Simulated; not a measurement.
Cost and result up the ladder for InH2(OEt) (C2H7InO) (11 atoms). Total charge 0; singlet. Geometry: PBE-D4/def2-SVP.

Cartesian coordinates in Å:
```
C 0.8176 0.8228 0.0150
C 1.1145 -0.6256 -0.3584
In -2.1549 -0.0788 0.4124
O -0.5171 1.1212 0.3330
H -3.4607 0.9520 0.8703
H -1.9923 -1.7631 0.0481
H 1.1404 1.4835 -0.8286
H 1.4663 1.1096 0.8807
H 2.1903 -0.7604 -0.5962
H 0.8650 -1.3190 0.4735
H 0.5310 -0.9422 -1.2497
```

The program on 2 threads of Intel Xeon Platinum 8488C on a shared host. Times are rough, and most runs start from the orbitals of an earlier one. PBE0-D4/def2-TZVP serves as the yardstick here, not as an exact answer. Differences are given only for rows in sets of like size (and for xTB, whose basis is part of the method), since another set adds its own error. Binding counts from free atoms at the same level (C triplet, In doublet, O triplet, H doublet; other spins of the atoms weren't run), without zero-point energy or a counterpoise term.

In the def2 sets In takes a core potential; there is no spin–orbit coupling. B3LYP takes the VWN-RPA correlation. Correlated methods freeze 7 core orbitals; core or outer-core shells of In are correlated, in sets that lack core-valence functions. The rows differ in basis, and correlated rows in double-zeta sets carry the largest basis error. Another isomer (singlet) lies 0.94 eV lower at PBE0-D4/def2-TZVP; other spin states weren't run for this one.

Correlated methods converge slowly with the basis, most of all in double-zeta sets.

| level | functions | wall time | binding energy per atom (eV) | difference from PBE0-D4/def2-TZVP (eV) |
| --- | --- | --- | --- | --- |
| PBE-D4/def2-SVP | 103 | 1.6 s | 3.53 | – |
| PBE0-D4/def2-SVP | 103 | 1.8 s | 3.47 | – |
| revPBE-D4/def2-TZVP | 185 | 2.4 s | 3.43 | -0.02 |
| PBE-D4/def2-TZVP (with forces) | 185 | 3 s | 3.51 | 0.06 |
| PBE0-D4/def2-TZVP | 185 | 3.4 s | 3.45 | 0.00 |
| B3LYP-D4/def2-TZVP | 185 | 3.4 s | 3.45 | 0.00 |
| MP2/def2-TZVP | 185 | 4.1 s | 3.35 | -0.10 |
| r2SCAN-D4/def2-TZVP | 185 | 4.4 s | 3.46 | 0.02 |
| CCSD(T)/def2-SVP | 103 | 12 s | 3.30 | – |
